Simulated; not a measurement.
Two isomers of C3H6BCl: A = `C[C@@H]1B[C@H]1Cl`, B = `C=CB(C)Cl`.

Calculated with an electronic-structure code (gas phase, PBE0-D4/def2-TZVP geometries, no zero-point term in ΔE). CCSD(T)/CBS is the MP2 limit (def2-TZVPP, def2-QZVPP) plus CCSD(T) − MP2 in def2-TZVPP, frozen cores. Functionals use def2-TZVPP. B3LYP here is the variant with VWN-RPA as its local correlation; programs differ in this. Each species was taken in one conformer, which may not be the lowest.

A:

Z-matrix (Å, degrees):
```
C
C 1 1.508
H 1 1.092 2 110.8
H 1 1.093 2 111.2 3 -120.5
H 1 1.092 2 111.1 3 119.4
B 2 1.528 1 131.1 3 -85.4
C 2 1.526 1 119.7 3 -160.0
H 2 1.095 1 113.6 3 60.8
H 6 1.183 2 149.8 1 89.5
Cl 7 1.764 2 121.6 1 -125.2
H 7 1.087 2 113.6 1 11.7
```

B:

Z-matrix (Å, degrees):
```
C
B 1 1.557
H 1 1.099 2 107.7
H 1 1.092 2 112.9 3 -117.6
H 1 1.091 2 113.2 3 117.0
C 2 1.547 1 123.3 3 95.1
Cl 2 1.772 1 117.9 3 -83.0
C 6 1.334 2 124.6 1 -179.2
H 6 1.090 2 117.7 1 1.1
H 8 1.086 6 120.9 2 0.2
H 8 1.086 6 122.3 2 -179.7
```

Which is lower in electronic energy at CCSD(T)/CBS, and by how much? (Best estimate.)

Computed: B, by 65.0 kcal/mol.

Give E(B) − E(A) in kcal/mol with ωB97M-V, B3LYP, CCSD/def2-TZVPP, HF/def2-TZVPP, PBE-D4, CCSD(T)/def2-TZVPP, MP2/def2-TZVPP. (Best estimate.)

Computed: ωB97M-V -63.0, B3LYP -65.0, CCSD/def2-TZVPP -65.4, HF/def2-TZVPP -68.2, PBE-D4 -60.8, CCSD(T)/def2-TZVPP -65.8, MP2/def2-TZVPP -64.7. None reverses the order clearly.

Largest T1 diagnostic: 0.011.

In def2-TZVPP, CCSD(T) changes the Hartree–Fock value by +2.5 kcal/mol (the triples alone add −0.4 kcal/mol) and MP2 changes it by +3.5 kcal/mol.

Wall times of runs on species here (11 atoms): PBE-D4/def2-TZVPP single point (2 runs), 2.1 to 2.4 s each; PBE0-D4/def2-TZVPP single point (2 runs), 2.3 to 2.7 s each; wB97M-V/def2-TZVPP single point (2 runs), 9.5 to 11 s each; MP2/def2-QZVPP single point (2 runs), 21 to 28 s each; CCSD(T)/def2-TZVPP single point (2 runs), 1.8 to 2 min each; PBE0-D4/def2-TZVP vibrational analysis, 2 min. They ran on 4 threads of Arm Neoverse V1 or Arm Neoverse V2. The hosts were shared, so the times are rough. The program was a development build.
